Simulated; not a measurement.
Values are calculated unless marked as measured or tabulated.
Q: Spin polarisation of the 3p3 shell in neutral phosphorus. Start: [Ne] 3s2 3p(up 1.5, down 1.5); electrons of 3p are moved from spin down to spin up, other shells keep equal spins. Level of theory: scalar-relativistic Kohn-Sham, SCAN, spin-polarised, spherical densities, finite nucleus; meta-GGA in the generalised Kohn-Sham scheme; Fermi nuclear charge, rms radius of each element as measured or else 0.836 A^(1/3) + 0.57 fm (a radial shooting solver on a logarithmic mesh with Libxc functionals). Estimate the energy gained and the exchange splitting at a moment of 2.25 Bohr magnetons.

A: At moment 2.25 the spin-polarisation energy is -1.373 eV and the 3p exchange splitting 2.490 eV, that is 1.107 eV per Bohr magneton; E = -I m^2/4 would give I = 1.085 eV.

Time and hardware: of two timed runs behind this, the shorter took 0.16 s of wall time and the longer 0.29 s, on one thread (processor not recorded).
